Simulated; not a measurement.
Computed with an electronic-structure code on PBE0-D4/def2-TZVP structures; ΔE is electronic, products minus reactants. CBS: MP2 limit from def2 TZ/QZ plus the TZ coupled-cluster correction, frozen cores. This one scheme is used for every species. DFT in def2-TZVPP. Each species was taken in one conformer, which may not be the lowest.

Reaction (formal exchange of groups at a B–Cl bond): `BCl` + `CCNCS` → `BNCS` + `CCCl`

| species | ωB97X-V energy (Eh) |
| --- | --- |
| `BCl` | -486.21276 |
| `CCNCS` | -572.63878 |
| `BNCS` | -519.49589 |
| `CCCl` | -539.37860 |

Work out ΔE.

ΔE = (-519.49589) + (-539.37860) − (-486.21276) − (-572.63878) = -0.02295 Eh = -14.4 kcal/mol. CCSD(T)/CBS gives -14.9 kcal/mol.

Largest T1 diagnostic among the species: 0.013.

From PBE to PBE0 (25 % exact exchange), in def2-TZVPP and without D4, ΔE moves by +0.9 kcal/mol.

Wall times of runs on species here: PBE0-D4/def2-TZVP vibrational analysis (3 runs), 3.1 s to 2.9 min each. They ran on 2 threads of Arm Neoverse V1 or Intel Xeon Platinum 8375C (where recorded). Some shared hosts; development build.
